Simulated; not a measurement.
Results of a calculation; reference values are marked as such.
All-electron atom: Zr XIX in [Ne] 3s1 3p6 3d4 4f1 (not the ground configuration). Level of theory: Dirac Kohn-Sham, PW91, spin-unpolarised, spherical densities, point nucleus; open shells fill j = l - 1/2 first (a radial shooting solver on a logarithmic mesh with Libxc functionals).

Normalised radial functions P(r) = r R(r) (large component), r in bohr:

| r | 3d5/2 | 4f7/2 |
|---|---|---|
| 0.003791 | 0.0001 | 0.0000 |
| 0.005477 | 0.0003 | 0.0000 |
| 0.007914 | 0.0007 | 0.0000 |
| 0.01134 | 0.0021 | 0.0000 |
| 0.01639 | 0.0059 | 0.0000 |
| 0.02368 | 0.0161 | 0.0001 |
| 0.03421 | 0.0424 | 0.0005 |
| 0.04943 | 0.1057 | 0.0019 |
| 0.07142 | 0.2444 | 0.0068 |
| 0.1032 | 0.5102 | 0.0227 |
| 0.1491 | 0.9274 | 0.0690 |
| 0.2154 | 1.4005 | 0.1862 |
| 0.3113 | 1.6528 | 0.4290 |
| 0.4461 | 1.4079 | 0.7935 |
| 0.6446 | 0.7612 | 1.1271 |
| 0.9314 | 0.2175 | 1.0767 |
| 1.346 | 0.0247 | 0.5727 |
| 1.944 | 0.0007 | 0.1285 |
| 2.809 | 0.0000 | 0.0079 |

3d5/2 (empty): eigenvalue -732.30 eV, 0 radial nodes, <r> = 0.386 bohr, 90 % of the charge inside 0.599 bohr. 4f7/2 (empty): eigenvalue -311.64 eV, 0 radial nodes, <r> = 0.860 bohr, 90 % of the charge inside 1.27 bohr.

The calculation behind this took 0.13 s on one thread (processor not recorded).
